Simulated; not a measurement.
A series at Sn: from `C[O][Sn]([NH2])([O]C)[O]C`, ligands are replaced one by one, each step taking up H₂ and setting free CH₃OH; n counts the steps. PBE0-D4/def2-TZVP geometries. Each molecule was computed in one conformer, which needn't be the lowest.

| n | molecule | HOMO energy, ωB97M-V/def2-TZVPP (eV) |
| --- | --- | --- |
| 0 | `C[O][Sn]([NH2])([O]C)[O]C` | ? |
| 1 | `C[O][SnH]([NH2])[O]C` | -9.93 |
| 2 | `C[O][SnH2][NH2]` | -9.68 |
| 3 | `[NH2][SnH3]` | -9.55 |

Problem. By hand: fit a straight line y = ȳ + b (n − n̄) to the 3 given rows and predict n = 0.

Solution. n̄ = 2.000, ȳ = -9.720; Σ(n − n̄)(y − ȳ) = 0.380, Σ(n − n̄)² = 2.000, so b = 0.190 eV a step. Prediction: -9.720 + (0.190) × (-2.000) = -10.10 eV.

Problem. By hand: compare with the computed value, -10.14 eV, and give the steps along the whole series.

Solution. The line misses by -0.04 eV (computed minus predicted). Steps: 0.21, 0.25, 0.13 eV.

The steps differ by up to 0.12 eV without a steady trend. The highest orbital can change its character along such a series. The miss is 6.8 % of the series' range.

Wall times of runs on species here: PBE0-D4/def2-TZVP vibrational analysis (2 runs), 56 s to 2.2 min each. They ran on 2 to 4 threads of Arm Neoverse V2 (where recorded). Some shared hosts; development build.
